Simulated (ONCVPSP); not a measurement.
Building the ONCV potential for Yb (PBE, scalar-relativistic).

The input file (ONCVPSP 4.0.1):

```
# ATOM AND REFERENCE CONFIGURATION
# atsym  z   nc   nv     iexc    psfile
  Yb 70.00    9    5        4      upf
#
#   n    l    f
    1    0    2.00
    2    0    2.00
    2    1    6.00
    3    0    2.00
    3    1    6.00
    3    2   10.00
    4    0    2.00
    4    1    6.00
    4    2   10.00
    4    3   13.00
    5    0    2.00
    5    1    6.00
    5    2    1.00
    6    0    2.00
#
# PSEUDOPOTENTIAL AND OPTIMIZATION
# lmax
    3
#
#   l,   rc,      ep,       ncon, nbas, qcut
    0    1.80    0.00    4    8    5.60
    1    1.40    0.00    4    7    5.30
    2    2.10    0.00    5    8    5.00
    3    0.60    0.00    4    7   16.10
#
# LOCAL POTENTIAL
# lloc, lpopt,  rc(5),   dvloc0
    3    5    0.60    0.00
#
# VANDERBILT-KLEINMAN-BYLANDER PROJECTORs
# l, nproj, debl
    0    2    0.90
    1    2    3.20
    2    2    3.20
    3    0    1.90
#
# MODEL CORE CHARGE
# icmod, fcfact, rcfact
    0    0.00    0.00
#
# LOG DERIVATIVE ANALYSIS
# epsh1, epsh2, depsh
   -4.00    5.00    0.02
#
# OUTPUT GRID
# rlmax, drl
    6.00    0.01
#
# TEST CONFIGURATIONS
# ncnf
    4
# nvcnf
#   n    l    f
    5
    4    3   14.00
    5    0    2.00
    5    1    6.00
    5    2    0.00
    6    0    2.00
#
    5
    4    3   14.00
    5    0    2.00
    5    1    6.00
    5    2    0.00
    6    0    1.00
#
    5
    4    3   14.00
    5    0    2.00
    5    1    6.00
    5    2    0.00
    6    0    0.00
#
    5
    4    3   12.00
    5    0    2.00
    5    1    6.00
    5    2    0.00
    6    0    0.00
#
```

Command:

```bash
oncvpsp.x < Yb.dat > Yb.out
```

Output (shortened: citation, most of the input echo, consistency checks and plot data are left out):

```
[... start of the log left out ...]
   2   1       -1.140022       -1.131927    111.85

       2                       -6.937593     77.75  WARNING - GHOST(-)
   3   2       -0.068368       -0.055757     77.75

 Testing for highly-localized positive-energy ghosts
       l    <radius>/rc     E Basis Diag.   E Cutoff

       1        0.285114        2.867871    111.85  WARNING - GHOST(+)

Test configuration 0

   n   l     f        eae           eps        diff
   1   0  2.0000-2250.99505482
   2   0  2.0000 -381.59758084
   2   1  6.0000 -336.31182457
   3   0  2.0000  -86.24646527
   3   1  6.0000  -72.59818079
   3   2 10.0000  -55.99239347
   4   0  2.0000  -17.19641484
   4   1  6.0000  -12.71295355
   4   2 10.0000   -6.81386260
   4   3 13.0000   -0.35324521   -0.35242811    8.17D-04
   5   0  2.0000   -2.18073494   -2.18073315    1.79D-06
   5   1  6.0000   -1.14000597   -1.14002214   -1.62D-05
   5   2  1.0000   -0.06836969   -0.06836802    1.67D-06
   6   0  2.0000   -0.16808910   -0.16808633    2.77D-06

    Total energies and differences
      AE_ref= -1.40596194D+04  AE_tst= -1.40596194D+04  dif=  0.00D+00
      PS_ref= -2.43127182D+02  PS_tst= -2.43127182D+02  dif=  2.84D-13
      PSP excitation error= -2.84D-13

Test configuration 1

sratom123: lschfb convergence ERROR n,l,iter=   4   3   2
```

The run stopped because the all-electron bound-state solver failed for one shell.

The run took about 3 s on one core of a shared server CPU.
